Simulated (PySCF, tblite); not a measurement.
Isomers of C7H10OSi. Calculated harmonic vibrations of the isolated species, GFN2-xTB (tblite), most abundant isotopes, no scaling. Against measured fundamentals such values can be off by several per cent, at times by over 20. Modes of hydrogen on silicon can be 10 to 20 % off. One conformer each.

Electronic energies: PBE0-D3(BJ)/def2-SVP at its own geometries (PySCF, gas phase).

```csv
SMILES,"electronic energy, lowest = 0 (kJ/mol)"
C=C1C=C/C1=C(\C)O[SiH3],280.2
Cc1ccc(O[SiH3])cc1,0.0
C#C[C@@H]1C=CC[Si@H]1OC,237.1
C#C[SiH2]O/C=C\CC=C,327.1
C#C[SiH2]O/C=C/CC=C,326.4
```

**Question.** How do GFN2-xTB zero-point energies change the relative energies?

**Answer.** 
```json
{"SMILES": "Cc1ccc(O[SiH3])cc1", "ZPE (kJ/mol)": "376.0", "of it from modes above 1550 cm⁻¹": "188.0", "electronic (kJ/mol)": "0.0", "with ZPE, lowest = 0 (kJ/mol)": "0.0", "lowest mode (cm⁻¹)": "18", "rings": "1"}
{"SMILES": "C#C[C@@H]1C=CC[Si@H]1OC", "ZPE (kJ/mol)": "380.4", "of it from modes above 1550 cm⁻¹": "200.5", "electronic (kJ/mol)": "237.1", "with ZPE, lowest = 0 (kJ/mol)": "241.5", "lowest mode (cm⁻¹)": "33", "rings": "1"}
{"SMILES": "C=C1C=C/C1=C(\\C)O[SiH3]", "ZPE (kJ/mol)": "367.7", "of it from modes above 1550 cm⁻¹": "190.9", "electronic (kJ/mol)": "280.2", "with ZPE, lowest = 0 (kJ/mol)": "272.0", "lowest mode (cm⁻¹)": "15", "rings": "1"}
{"SMILES": "C#C[SiH2]O/C=C/CC=C", "ZPE (kJ/mol)": "369.7", "of it from modes above 1550 cm⁻¹": "208.3", "electronic (kJ/mol)": "326.4", "with ZPE, lowest = 0 (kJ/mol)": "320.1", "lowest mode (cm⁻¹)": "25", "rings": "0"}
{"SMILES": "C#C[SiH2]O/C=C\\CC=C", "ZPE (kJ/mol)": "369.8", "of it from modes above 1550 cm⁻¹": "208.4", "electronic (kJ/mol)": "327.1", "with ZPE, lowest = 0 (kJ/mol)": "320.9", "lowest mode (cm⁻¹)": "1", "rings": "0"}
```

The zero-point energies span 12.7 kJ/mol, from `C=C1C=C/C1=C(\C)O[SiH3]` to `C#C[C@@H]1C=CC[Si@H]1OC`. The order is unchanged.

**Question.** And how do the electronic energies of GFN2-xTB itself compare?

**Answer.** `Cc1ccc(O[SiH3])cc1` 0.0; `C#C[C@@H]1C=CC[Si@H]1OC` 316.4; `C=C1C=C/C1=C(\C)O[SiH3]` 257.0; `C#C[SiH2]O/C=C/CC=C` 365.7; `C#C[SiH2]O/C=C\CC=C` 373.7 kJ/mol, lowest = 0. Against the energies above, taken from the same isomer `Cc1ccc(O[SiH3])cc1`, the largest difference is 79.3 kJ/mol. The two levels were optimised apart and needn't hold the same conformer.

Wall time of the runs with 19 atoms in the input: PBE0-D3(BJ)/def2-SVP geometry optimisation in PySCF (5 runs), 3.2 to 8.6 min each. They ran on one thread of various AMD EPYC, Arm Neoverse and Intel Xeon processors. Each time covers all that its run computed. The hosts were shared, so the times are rough.
